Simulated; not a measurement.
Cf3+, 95 electrons, occupied as [Rn] 5f9.

Method: Dirac Kohn-Sham, PBEsol, spin-unpolarised, spherical densities, point nucleus; open shells are shared between the two j in proportion to 2j + 1; computed with a radial shooting solver on a logarithmic mesh with Libxc functionals.

Energy parts (eV):
| part | energy |
|---|---|
| total | -900688.90 |
| kinetic | 1150460.24 |
| electron-nucleus | -2366682.06 |
| Hartree | 329982.21 |
| exchange-correlation | -14449.29 |

Orbitals (lengths in bohr, moments of r in powers of bohr; r(90%) holds 90 % of the orbital's charge):
\begin{tabular}{lrrrrrr}
orbital & occ. & eigenvalue (eV) & <r^4> & r(90%) & <1/r> & <r> \\ \hline
1s1/2 & 2 & -135441.0 & 1.381e-07 & 0.0231 & 139.0 & 0.01237 \\
2s1/2 & 2 & -25943.49 & 0.00001813 & 0.0813 & 35.62 & 0.05107 \\
2p1/2 & 2 & -25055.57 & 0.00001018 & 0.0700 & 35.44 & 0.04099 \\
2p3/2 & 4 & -19784.97 & 0.00002158 & 0.0848 & 24.53 & 0.05209 \\
3s1/2 & 2 & -6699.519 & 0.0006445 & 0.198 & 12.83 & 0.1335 \\
3p1/2 & 2 & -6298.167 & 0.0005408 & 0.190 & 12.71 & 0.1249 \\
3p3/2 & 4 & -5063.498 & 0.0009330 & 0.217 & 9.806 & 0.1448 \\
3d3/2 & 4 & -4448.659 & 0.0005804 & 0.193 & 9.711 & 0.1244 \\
3d5/2 & 6 & -4208.144 & 0.0006752 & 0.201 & 9.170 & 0.1301 \\
4s1/2 & 2 & -1789.121 & 0.01268 & 0.413 & 5.501 & 0.2884 \\
4p1/2 & 2 & -1605.484 & 0.01272 & 0.415 & 5.380 & 0.2858 \\
4p3/2 & 4 & -1273.313 & 0.02068 & 0.468 & 4.385 & 0.3241 \\
4d3/2 & 4 & -987.5993 & 0.02088 & 0.471 & 4.212 & 0.3183 \\
4d5/2 & 6 & -928.0844 & 0.02376 & 0.486 & 4.021 & 0.3294 \\
4f5/2 & 6 & -551.5547 & 0.02275 & 0.482 & 3.778 & 0.3132 \\
4f7/2 & 8 & -535.2417 & 0.02419 & 0.489 & 3.706 & 0.3185 \\
5s1/2 & 2 & -430.2777 & 0.2108 & 0.831 & 2.487 & 0.5892 \\
5p1/2 & 2 & -355.7136 & 0.2460 & 0.865 & 2.371 & 0.6085 \\
5p3/2 & 4 & -271.0271 & 0.4050 & 0.979 & 1.992 & 0.6891 \\
5d3/2 & 4 & -162.9734 & 0.6350 & 1.10 & 1.774 & 0.7567 \\
5d5/2 & 6 & -150.3803 & 0.7350 & 1.14 & 1.698 & 0.7844 \\
6s1/2 & 2 & -84.4164 & 4.919 & 1.83 & 1.045 & 1.289 \\
6p1/2 & 2 & -62.0866 & 7.668 & 2.05 & 0.9313 & 1.427 \\
6p3/2 & 4 & -48.1623 & 14.22 & 2.39 & 0.7744 & 1.664 \\
5f5/2 & 3.85714 & -33.5703 & 4.455 & 1.76 & 1.194 & 1.111 \\
5f7/2 & 5.14286 & -31.8300 & 5.067 & 1.82 & 1.161 & 1.143 \\
\end{tabular}

The highest occupied level is 5f7/2 at -31.830 eV. The density falls to 0.001 e/bohr^3 at r = 3.38 bohr. Summed over all electrons, <r^2> = 49.22 bohr^2, which gives a Langevin (diamagnetic) susceptibility term of -39 x 10^-6 cm^3/mol. For comparison, the ionisation energy in NIST's Atomic Spectra Database is 37.7 eV (semi-empirical). In exact Kohn-Sham theory the highest level is minus the ionisation energy, but local and semilocal functionals leave it too shallow, through self-interaction and a potential that decays too fast; potentials with the right tail come closer.

Beside tabulated values, note that spin-unpolarised runs miss the spin-polarisation part of the exchange energy of open shells.

Cost: the calculation behind this took 0.21 s of wall time on one thread (processor not recorded).
